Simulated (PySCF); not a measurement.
Where the electron goes

3,5-difluoropyridine, C5H3F2N.
SMILES with atom numbers: `[F:1][c:2]1[cH:3][n:4][cH:5][c:6]([F:7])[cH:8]1` (hydrogens: H9 on C3; H10 on C5; H11 on C8)

Cartesian coordinates in Å at the GFN2-xTB level; atoms count from 1:
```
atom  x, y, z in Å
F1     2.3727    1.0488    0.0300
C2     1.1834    0.4293    0.0216
C3     1.1179   -0.9527    0.1391
N4    -0.0328   -1.5982    0.1360
C5    -1.1559   -0.9160    0.0179
C6    -1.1636    0.4672   -0.1045
F7    -2.3258    1.1254   -0.2235
C8     0.0251    1.1779   -0.1042
H9     2.0134   -1.5487    0.2376
H10   -2.0757   -1.4824    0.0207
H11    0.0468    2.2521   -0.1966
```

Method used: TDDFT CAM-B3LYP/def2-SVPD, vertical, gas phase, core orbitals frozen in the response in PySCF.

Frontier orbitals with the atoms that hold most of them (Löwdin shares over 4%, at most four atoms; ? is withheld):

| orbital | ε (eV) | atoms |
| --- | --- | --- |
| LUMO+2 | 1.41 | C8 18%, C6 15%, C2 15%, C5 12% |
| LUMO+1 | 0.35 | C6 19%, C2 19%, C5 16%, C3 16% |
| LUMO | ? | ? |
| HOMO | -9.09 | ? |
| HOMO-1 | -9.56 | N4 60%, C3 11%, C5 11% |
| HOMO-2 | -10.13 | C8 31%, N4 19%, C2 13%, C6 13% |
| HOMO-3 | -12.90 | F7 22%, F1 22%, C8 14%, C6 9% |

(1) Which atoms hold the HOMO, and with what shares?

(2) Which atoms hold the LUMO, and with what shares?

(3) What is the LUMO energy, and the HOMO–LUMO gap?

Answers

(1) C3 (bonded to C, N and H) 20%; C5 (bonded to C, N and H) 20%; C6 (bonded to 2 C and F) 16%; C2 (bonded to 2 C and F) 16%.

(2) N4 (bonded to 2 C) 25%; C8 (bonded to 2 C and H) 22%; C2 (bonded to 2 C and F) 11%; C6 (bonded to 2 C and F) 11%. By element: carbon 45% or more, nitrogen 25%.

(3) ε(LUMO) = -0.32 eV; the gap is 8.77 eV (0.3222 hartree).

Task: How does S1 compare with the orbital gap of 8.77 eV?

Result: S1 is at 5.13 eV (f = 0.0039), 3.63 eV below the gap, made of HOMO-1→LUMO (98%). Its leading pair isn't HOMO and LUMO; the energies of that pair differ by 9.24 eV. Without the coupling terms of the response equations the lowest excitation would equal the gap.

Task: One configuration dominates each of S1, S2, S3 and S7. Which, and how do the shares of the two leading atoms of either orbital change from the occupied to the empty one?

Result: 
- S1 (5.13 eV, f 0.0039), HOMO-1→LUMO (98%): N4 60% → 25%, C3 11% → at most 12%, C8 at most 4% → 22%
- S2 (5.42 eV, f 0.068), HOMO→LUMO (84%): C3 20% → at most 12%, C5 20% → at most 12%, N4 at most 16% → 25%, C8 at most 16% → 22%
- S3 (5.89 eV, f 0.0000), HOMO-1→LUMO+1 (99%): N4 60% → at most 17%, C3 11% → 16%, C6 at most 4% → 19%, C2 at most 4% → 19%
- S7 (7.59 eV, f 0.456), HOMO-2→LUMO+1 (82%): C8 31% → at most 17%, N4 19% → at most 17%, C6 13% → 19%, C2 13% → 19%

On Arm Neoverse V1, one thread, on a shared host, this took 29 s of wall time.
